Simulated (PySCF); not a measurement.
An unknown is described by computed data only.

Elements present: C, H and O. Monoisotopic mass: 112.0160 u.

| Property | Result |
| --- | --- |
| 1H NMR | chemical shifts (computed TMS as zero) by class: 7.79 (1 H), 7.63 (1 H), 6.84 (1 H), 6.17 (1 H) ppm [GIAO PBE0/pcSseg-1] |
| Rotational structure | rotational constants A, B, C: 5.304, 1.646, 1.256 GHz [GFN2-xTB] |
| Dipole | 2.13 D [PBE0/pcSseg-1] |
| NMR, other nuclei | isotropic shieldings of nuclei other than C and H, by class: -65 (1 O), 28 (1 O), 136 (1 O) ppm [GIAO PBE0/pcSseg-1] |
| 13C NMR | chemical shifts (computed TMS as zero) by class: 162.8 (1 C), 151.3 (1 C), 150.0 (1 C), 129.6 (1 C), 119.1 (1 C) ppm [GIAO PBE0/pcSseg-1] |

Electronic properties: PySCF, gas phase, density fitting. Levels stand in brackets. The structure is a single GFN2-xTB conformer in the gas phase; no vibrational or solvent corrections. NMR classes are plain means over equivalent atoms (diastereotopic ones count apart unless rotation or inversion swaps them), as if these changed places fast.

Problem. Which formula fits the mass and the elements?

Solution. C5H4O3 (calculated 112.0160). No other formula that holds each of these elements comes within 0.0003 u with a fitting electron parity and a possible valence count.

Problem. Propose a structure and show how it fits.

Solution. Numbering: `[O:1]=[C:2]([OH:3])[c:4]1[cH:5][cH:6][cH:7][o:8]1`. Its formula, C5H4O3, gives 4 degrees of unsaturation: 1 ring and 3 π bonds in the structure found (Kekulé form). 5 carbons fall into 5 classes; from least to most shielded: carboxylic acid carbon [C2] (162.8 ppm), aromatic CH next to a ring oxygen [C7] (151.3 ppm), substituted aromatic carbon [C4] (150.0 ppm), aromatic CH carbon [C5] (129.6 ppm), aromatic CH carbon [C6] (119.1 ppm). Hydrogen classes from least to most shielded: 1 H on an aromatic CH carbon, C5 (7.79 ppm), 1 H on an aromatic CH next to a ring oxygen, C7 (7.63 ppm), 1 H on an aromatic CH carbon, C6 (6.84 ppm), 1 H on an acid hydroxyl oxygen, O3 (6.17 ppm). The other shieldings belong to: -65 ppm, acid carbonyl oxygen [O1]; 28 ppm, furan-type oxygen [O8]; 136 ppm, acid hydroxyl oxygen [O3]. The optimised geometry has point group Cs and is an asymmetric top. Structure: `OC(=O)c1ccco1`. The assignments are read from this structure; whether some other isomer fits the data as well wasn't checked.

Shape of the structure used: `[O:1]=[C:2]([OH:3])[c:4]1[cH:5][cH:6][cH:7][o:8]1`: O1–C2–C4–C5 0°, H–O3–C2–O1 0°.

The PBE0/pcSseg-1 NMR shielding run behind this (12 atoms in its input) needed 12 s of wall time on one thread (processor not recorded).
